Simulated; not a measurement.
Values are calculated unless marked as measured or tabulated.
Exchange energies: the exact (Fock) value of the Kohn-Sham orbitals and density-functional approximations, as 100 (|E| - |E exact|)/|E exact|, negative where the magnitude is too small. Species: Fe14+ [Ne] 3s2; Ar3+ [Ne] 3s2 3p3; Mc [Rn] 5f14 6d10 7s2 7p3; Sn2+ [Kr] 4d10 5s2; H 1s1. Code: a radial shooting solver on a logarithmic mesh with Libxc functionals. Model: non-relativistic Kohn-Sham, PBE, spin-polarised, spherical densities, point nucleus. Every spin shell is full or empty, so the densities are truly spherical. Functionals are evaluated on that one density, not self-consistently.

| functional | Fe14+ | Ar3+ | Mc | Sn2+ | H |
|---|---|---|---|---|---|
| exact (hartree) | -42.1657 | -29.0198 | -620.459 | -158.260 | -0.306825 |
| LDA | -7.85 | -7.80 | -3.26 | -4.85 | -14.03 |
| revPBE | -0.15 | -0.16 | -0.30 | -0.27 | -0.18 |
| PW91 | -0.15 | -0.14 | 0.00 | 0.00 | -1.35 |
| OPTX | +0.11 | +0.10 | +2.26 | +1.25 | -0.25 |
| APBE | +0.55 | +0.55 | +0.14 | +0.32 | -0.08 |
| TPSS | +0.13 | +0.17 | -0.54 | -0.28 | +0.24 |
| revTPSS | -0.61 | -0.52 | -0.90 | -0.91 | +0.20 |
| SCAN | +0.18 | +0.26 | -0.08 | +0.18 | +0.22 |
| r2SCAN | -0.13 | -0.01 | -0.29 | -0.09 | +0.22 |
| MS2 | -0.02 | +0.05 | -0.72 | -0.58 | +0.30 |
| TASK | -3.16 | -2.98 | -1.61 | -2.23 | +0.22 |

Cost: 5 timed runs behind this needed 0.05 to 0.35 s of wall time each (median 0.11 s), on one thread (processor not recorded).
